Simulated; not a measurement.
Rh2+, configuration [Ar] 3d10 4s2 4p5.75 4d7 5s0.25 (fractional occupations, a model configuration).

Method: Dirac Kohn-Sham, PBEsol, spin-unpolarised, spherical densities, finite nucleus; open shells fill j = l - 1/2 first; Fermi nuclear charge, rms radius 4.4945 fm; computed with a radial shooting solver on a logarithmic mesh with Libxc functionals.

Energy parts (hartree):
total: -4781.11377
kinetic: 4984.05673
electron-nucleus: -11542.40957
Hartree: 1912.92001
exchange-correlation: -135.68094

Orbitals (lengths in bohr, moments of r in powers of bohr; r(max) is where P^2 peaks; r(90%) holds 90 % of the orbital's charge):
orbital  occ.  eigenvalue (hartree)  r(90%)      <r>     <r^2>   r(max)  small-component weight
1s1/2       2             -846.5274  0.0585  0.03264  0.001439  0.02118                2.71e-02
2s1/2       2             -123.4283   0.219   0.1416   0.02370   0.1200                5.62e-03
2p1/2       2             -114.3643   0.197   0.1203   0.01778  0.09295                5.63e-03
2p3/2       4             -109.0543   0.204   0.1252   0.01912  0.09703                5.42e-03
3s1/2       2             -22.73966   0.576   0.3907    0.1748   0.3518                1.55e-03
3p1/2       2             -19.19152   0.578   0.3832    0.1709   0.3384                1.50e-03
3p3/2       4             -18.27774   0.594   0.3940    0.1804   0.3480                1.44e-03
3d3/2       4             -11.98902   0.586   0.3684    0.1623   0.2896                1.33e-03
3d5/2       6             -11.80872   0.590   0.3719    0.1653   0.2924                1.31e-03
4s1/2       2              -3.85019    1.42   0.9759     1.079   0.8800                3.82e-04
4p1/2       2              -2.76587    1.55    1.052     1.266   0.9250                3.30e-04
4p3/2    3.75              -2.61951    1.60    1.081     1.339   0.9497                3.14e-04
4d3/2       4              -0.99588    2.23    1.418     2.398    1.118                1.90e-04
4d5/2       3              -0.97904    2.25    1.433     2.451    1.129                1.86e-04
5s1/2    0.25              -0.73779    3.82    2.633     7.807    2.321                6.10e-05
5p1/2       0              -0.52514    4.58    3.132     11.08    2.726                4.35e-05
5p3/2       0              -0.51035    4.69    3.210     11.63    2.801                4.17e-05

The highest occupied level is 5s1/2 at -20.076 eV. The electron density at the nucleus is 1.208e+05 e/bohr^3.

The calculation behind this took 0.11 s on one thread (processor not recorded).
